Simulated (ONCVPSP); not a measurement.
## Am: excitation energies, all-electron against ONCV

americium (Am), optimised norm-conserving Vanderbilt (ONCV), made with ONCVPSP 4.0.1 (LDA (Perdew-Zunger), scalar-relativistic). Core [Xe] 4f14 5d10, reference 5f7 6s2 6p6 6d0.5 7s1.5. Waves: 6s+7s: rc 2.65 bohr, ncon 4, nbas 7, qcut 5.9 1/bohr, 2 projectors; 6p: rc 2.20 bohr, ncon 5, nbas 9, qcut 6.5 1/bohr, 3 projectors, debl 2.8 Ha; 6d: rc 4.00 bohr, ncon 3, nbas 8, qcut 4.2 1/bohr, 2 projectors, debl 1.1 Ha; 5f: rc 1.25 bohr, ncon 4, nbas 9, qcut 9.6 1/bohr, 2 projectors, debl 3.6 Ha. Local part: polynomial inside 0.90 bohr (lpopt 5, dvloc0 2 Ha). Core correction: Teter function fitted to the true core (icmod 2), fcfact 0.7.

Energies are relative to the spin-unpolarised reference configuration 5f7 6s2 6p6 6d0.5 7s1.5; without spin polarisation the order of configurations can differ from experiment. Not all tests gave a result: 1 of 4 tests not solved or not reliable.

```tsv
valence configuration	charge	ΔE all-electron (eV)	error AE − PS (meV)
5f7 6s2 6p6 6d0 7s2	0	-1.367	+0.9
5f7 6s2 6p6 6d0 7s1	+1	5.280	-3.1
5f8 6s2 6p6 6d0 7s0	+1	6.929	-54
```

Levels in the configuration 5f7 6s2 6p6 6d0 7s2:

| level | all-electron (eV) | pseudo (eV) |
| --- | --- | --- |
| 5f | -2.684 | -2.667 |
| 6s | -51.069 | -51.043 |
| 6p | -23.026 | -23.031 |
| 7s | -4.073 | -4.073 |

Note: ghosts flagged at negative energy: s at -433.6 eV, p at -110.3 eV, d at -259.1 eV; GHOST(+) flagged for s at 86.4 eV. A true bound ghost makes a file unfit for plane-wave use.

Timing: the ONCVPSP run behind this took 5.4 s of wall time on one thread (processor not recorded).
